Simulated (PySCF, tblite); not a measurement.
Isomers of C3H11NOSi3. Computed with GFN2-xTB (tblite): harmonic, unscaled wavenumbers at the GFN2-xTB geometry, gas phase. The method is semi-empirical: single wavenumbers can be off by several per cent or more. Modes of hydrogen on silicon can be 10 to 20 % off. One conformer each.

Electronic energies: PBE0/pcSseg-1 single points on the GFN2-xTB geometries (PySCF, gas phase).

```csv
SMILES,"electronic energy, lowest = 0 (kJ/mol)"
C[SiH2]O[Si@H]1C=C[SiH2]N1,0.0
CC[SiH2][Si@@H](C#N)O[SiH3],188.2
C=CC(=O)[SiH2]N([SiH3])[SiH3],327.8
N#C[Si@H]([SiH3])OCC[SiH3],337.8
CN1[SiH2]C(=O)[SiH2][C@H]1[SiH3],433.3
```

How do GFN2-xTB zero-point energies change the relative energies?

| SMILES | ZPE (kJ/mol) | of it from modes above 1550 cm⁻¹ | electronic (kJ/mol) | with ZPE, lowest = 0 (kJ/mol) | lowest mode (cm⁻¹) | rings |
| --- | --- | --- | --- | --- | --- | --- |
| C[SiH2]O[Si@H]1C=C[SiH2]N1 | 340.7 | 187.8 | 0.0 | 0.0 | 18 | 1 |
| CC[SiH2][Si@@H](C#N)O[SiH3] | 331.9 | 183.7 | 188.2 | 179.4 | 10 | 0 |
| C=CC(=O)[SiH2]N([SiH3])[SiH3] | 319.9 | 182.2 | 327.8 | 307.1 | 24 | 0 |
| N#C[Si@H]([SiH3])OCC[SiH3] | 325.6 | 178.3 | 337.8 | 322.6 | 17 | 0 |
| CN1[SiH2]C(=O)[SiH2][C@H]1[SiH3] | 328.8 | 174.4 | 433.3 | 421.4 | 35 | 1 |

The zero-point energies span 20.8 kJ/mol, from `C=CC(=O)[SiH2]N([SiH3])[SiH3]` to `C[SiH2]O[Si@H]1C=C[SiH2]N1`. The order is unchanged.

And how do the electronic energies of GFN2-xTB itself compare?

`C[SiH2]O[Si@H]1C=C[SiH2]N1` 0.0; `CC[SiH2][Si@@H](C#N)O[SiH3]` 158.0; `C=CC(=O)[SiH2]N([SiH3])[SiH3]` 241.3; `N#C[Si@H]([SiH3])OCC[SiH3]` 319.1; `CN1[SiH2]C(=O)[SiH2][C@H]1[SiH3]` 358.4 kJ/mol, lowest = 0. Against the energies above, taken from the same isomer `C[SiH2]O[Si@H]1C=C[SiH2]N1`, the largest difference is 86.5 kJ/mol.

Wall time of the runs with 19 atoms in the input, where recorded: PBE0/pcSseg-1 NMR shielding in PySCF (5 runs), 47 s to 1.7 min each. They ran on one thread of various AMD EPYC, Arm Neoverse and Intel Xeon processors (where recorded). Some hosts were shared, so the times are rough.
